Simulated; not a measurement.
The numbers below are computed, except where a source is named.
Cm77+, configuration [Ar] 3d1 (the NIST ground configuration). Level of theory: scalar-relativistic Kohn-Sham, PBE, spin-polarised, spherical densities, finite nucleus; open shells are filled with parallel spins first (spin-orbit coupling, left out, can overturn this in heavy ions); Fermi nuclear charge, rms radius 5.8153 fm (a radial shooting solver on a logarithmic mesh with Libxc functionals).

Radial electron density D(r) = 4 pi r^2 rho(r):

```
   r/bohr * D(r) (the largest magnitude, 176, reaches the edge; | marks zero)
 0.001523 |             *
  0.00189 |                 *
 0.002327 |                     *
 0.002888 |                          *
 0.003585 |                               *
 0.004449 |                                    *
 0.005477 |                                        *
 0.006798 |                                          *
 0.008437 |                                           *
  0.01047 |                                         *
  0.01289 |                                      *
    0.016 |                                     *
  0.01986 |                                      *
  0.02465 |                                            *
  0.03035 |                                                   *
  0.03766 |                                                      *
  0.04674 |                                                 *
  0.05801 |                                    *
    0.072 |                         *
  0.08864 |                       *
     0.11 |                          *
   0.1365 |                        *
   0.1695 |               *
   0.2086 |     *
    0.259 |*
   0.3214 *
   0.3989 *
```

D(r) has 3 maxima, at r = 0.00785, 0.0374, 0.118 bohr, and minima at 0.0164, 0.0845 bohr, inside which lie 1.85, 10.55 electrons.

Run time: the calculation behind this took 0.11 s (wall time) on one thread (processor not recorded).
